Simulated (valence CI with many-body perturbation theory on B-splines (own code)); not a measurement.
Hyperfine factors and g values of Ds⁷⁸⁺

Calculated by valence CI with perturbative core correlation (CI+MBPT): four valence electrons over a frozen Dirac-Fock core [Ar] 3d10, radial functions for each j: 11 s, 11 p, 9 d, 7 f, 5 g, 2 h, 1 i, with the one-electron correlation potential Σ1, the two-electron term Σ2, the three-electron term Σ3, Breit, model QED; selected CI, second order for the rest (own B-spline code, finite nucleus).

No measured spectrum was set against this ion. As an estimate, large intervals hold to a few tenths of a per cent, small ones and those within an open d or f shell to about a per cent.

A/g_I is the dipole constant over the nuclear g factor μ/I (μ in nuclear magnetons, uniformly magnetised nucleus), B/Q the quadrupole constant per barn. Both hold the static response of the core; the bare values leave it out. Large factors of s and p1/2 electrons are usually good to 5 to 10 %; those of open d and f shells near neutrality can be off by tens of per cent, and small factors of p3/2, d and f electrons come from cancelling terms and can be off by a factor of two or in sign, in half-filled shells by more. B is blank for J = 1/2, where it vanishes, and for nearly pure S terms. Energies count from the lowest level. Levels with J = 0 are left out.

Levels are named by their leading jj configuration (3d3/2^4 stands for four electrons in 3d with j = 3/2), which in mixed levels can hold well under half, so a name can repeat and another be missing. Letters in brackets count levels of one name in rising energy.

```csv
Level,E (× 10³ cm⁻¹),g,A/g_I (MHz),A/g_I bare,B/Q (MHz/b),B/Q bare
(4s^2 4p1/2 4p3/2) J=1,6855.7,1.489,-1610000,-1580000,337000,329000
(4s^2 4p1/2 4p3/2) J=2,6910.3,1.154,2170000,2120000,650000,636000
(4s 4p1/2^2 4p3/2) J=2,8506.4,1.497,4800000,4680000,655000,641000
(4s 4p1/2^2 4p3/2) J=1,8698.8,1.119,-4120000,-4030000,356000,348000
(4s^2 4p1/2 4d3/2) J=2,9168.8,0.750,2070000,2030000,141000,139000
(4s^2 4p1/2 4d3/2) J=1,9447.6,0.840,-1900000,-1850000,72500,71700
(4s^2 4p1/2 4d5/2) J=2,10570,1.279,-1200000,-1170000,92200,90200
(4s^2 4p1/2 4d5/2) J=3,10590,1.099,1350000,1320000,102000,99500
(4s 4p1/2^2 4d3/2) J=1,10838,0.471,-4430000,-4320000,63700,63000
(4s 4p1/2^2 4d3/2) J=2,10898,1.101,4700000,4590000,125000,124000
(4s 4p1/2^2 4d5/2) J=3,12203,1.326,3080000,3010000,101000,98400
(4s 4p1/2^2 4d5/2) J=2,12317,1.040,-2980000,-2910000,82100,80300
(4s^2 4p1/2 4f5/2) J=3,12999,0.811,1330000,1300000,37900,33600
(4s^2 4p1/2 4f5/2) J=2,13094,0.878,-1270000,-1240000,18600,15600
(4s^2 4p1/2 4f7/2) J=3,13463,1.192,-912000,-889000,27100,20900
(4s^2 4p1/2 4f7/2) J=4,13469,1.071,994000,973000,25400,18500
(4s^2 4p3/2^2) J=2,13819,1.315,278000,267000,26800,26200
(4s 4p1/2^2 4f5/2) J=2,14673,0.647,-3030000,-2960000,12400,9360
(4s 4p1/2^2 4f5/2) J=3,14698,1.048,3070000,3000000,17700,14000
(4s 4p1/2^2 4f7/2) J=4,15109,1.243,2320000,2270000,11500,4820
(4s 4p1/2^2 4f7/2) J=3,15166,1.013,-2250000,-2190000,10500,4580
(4s 4p1/2 4p3/2^2) J=2 [a],15282,1.548,2670000,2600000,73600,72000
(4s 4p1/2 4p3/2^2) J=3,15420,1.314,4520000,4400000,11600,11500
(4s 4p1/2 4p3/2^2) J=1 [a],15608,1.302,3950000,3850000,-457000,-447000
(4s 4p1/2 4p3/2^2) J=2 [b],15616,1.083,143000,136000,-36900,-36300
(4s 4p1/2 4p3/2^2) J=1 [b],15640,1.326,2950000,2870000,387000,379000
(4s^2 4p3/2 4d3/2) J=2,16260,1.049,119000,115000,-15400,-15000
(4s^2 4p3/2 4d3/2) J=3,16276,1.065,250000,244000,782000,766000
(4s^2 4p3/2 4d3/2) J=1,16289,1.080,283000,276000,-320000,-314000
(4p1/2^2 4p3/2^2) J=2,17253,1.302,438000,421000,27000,26500
(4s^2 4p3/2 4d5/2) J=4,17370,1.237,139000,135000,799000,782000
(4s^2 4p3/2 4d5/2) J=2,17454,1.211,83700,83200,-443000,-434000
(4s 4p1/2 4p3/2 4d3/2) J=1 [a],17559,1.096,1560000,1520000,-309000,-303000
(4s 4p1/2 4p3/2 4d3/2) J=2 [a],17568,1.061,1290000,1260000,-95200,-93200
```

Timing: the calculation behind this took 3 min of wall time on one thread of Arm Neoverse V2. The host was shared, so the time is rough.
